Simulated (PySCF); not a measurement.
A GIAO shielding run with PySCF 2.14 (density fitting, non-relativistic, gas phase) on `CC(C)N1[SiH2]CC[SiH2]1`, C5H15NSi2:

```
$ OMP_NUM_THREADS=1 python probes_run.py task.json out

{"job": {"kind": "nmr", "xc": "PBE0", "basis": "pcSseg-1"}, "charge": 0, "multiplicity": 1}
C     -2.151876     0.183613     0.945582
C     -1.280783     0.001216    -0.293689
C     -1.699488     0.935878    -1.420675
N      0.140357     0.154123     0.024567
Si     1.158349    -1.221787     0.386793
C      2.835076    -0.360799     0.522947
C      2.570103     1.073200     1.022398
Si     0.974246     1.685150     0.211113
H     -3.214378     0.004358     0.718100
H     -2.055882     1.208406     1.338886
H     -1.847642    -0.512826     1.741531
H     -1.430281    -1.033040    -0.658395
H     -2.752798     0.775357    -1.696143
H     -1.596438     1.991866    -1.116358
H     -1.076421     0.777623    -2.313154
H      1.094265    -2.248630    -0.703594
H      0.767271    -1.921476     1.657797
H      3.280065    -0.340191    -0.486864
H      3.545336    -0.903809     1.167415
H      3.425448     1.744899     0.842005
H      2.399057     1.070240     2.112966
H      0.225351     2.656936     1.072320
H      1.230554     2.376572    -1.095404
```

Hardware: 1 thread of an Arm Neoverse N1, shared host. The job also computes population analyses, field gradients, ring-centre shieldings.

**Question.** How large is the calculation?

**Answer.** 80 electrons, 225 basis functions and 1207 auxiliary functions.

**Question.** How long does it take, and how much memory does it need?

**Answer.** 110 s of wall time, with 13 SCF cycles and 4 response iterations; peak memory 1.1 GiB. Times on a shared host scatter by some tens of per cent.

**Question.** And these other runs on the same molecule and hardware: GIAO shielding at B97-2/pcSseg-1?

**Answer.** B97-2/pcSseg-1: 225 functions, 86 s.
